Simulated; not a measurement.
Several starts with the same atoms were relaxed. H8OSi3, drawn as O[SiH2][SiH2][SiH3]. Multiplicity 1 throughout.

Atoms are numbered as in this geometry, which each start damages in one way:

```xyz
12

O      2.9496     0.2548     0.4059
Si     1.2974     0.5657     0.7500
Si     0.0090    -0.6448    -0.6136
Si    -2.1342    -0.2243    -0.1534
H      3.0842     0.6049    -0.5107
H      1.0108     1.9942     0.5511
H      1.0083     0.1974     2.1437
H      0.2937    -0.2796    -2.0090
H      0.2852    -2.0744    -0.4094
H     -2.4103    -0.5848     1.2451
H     -2.9919    -1.0167    -1.0469
H     -2.4017     1.2076    -0.3528
```
Charge 0, spin multiplicity 1.

Calculation: PBE0/def2-TZVP, restricted as run.

```tsv
	start	first stationary point	final structure	point group	ΔE (kcal/mol)
A	positions of O1 and Si2 exchanged	minimum	lost O–H, Si–H, Si–H; formed O–H, O–H, Si–H (bonds: 2 H–O, 6 H–Si, 1 O–Si, 2 Si–Si)	C1	52.0
B	positions of O1 and Si3 exchanged	very flat minimum	complex of H4OSi + H4Si2 (closest contact O···H 3.0 Å)	C1	54.4
C	bond O1-H5 stretched by 1.4 A	minimum	same bonds	C1	0.0
D	bond Si4-H11 stretched by 0.9 A	minimum	same bonds	C1	0.0
E	all coordinates scaled by 1.40	minimum	same bonds	C1	0.0
```

ΔE is the electronic energy of the final structure above the lowest one found. Bonds are judged by distance (1.2 times the sum of covalent radii, 1.32 for bridging hydrogen, 1.5 where pieces are held stiffly; atoms across a flat four-ring of two O, N, S or halogen bridges, and doubly bridged s-block atoms, are not joined). A few starts can't show that the lowest structure is among them.
B: Distances between the pieces and their soft modes are only loosely converged.
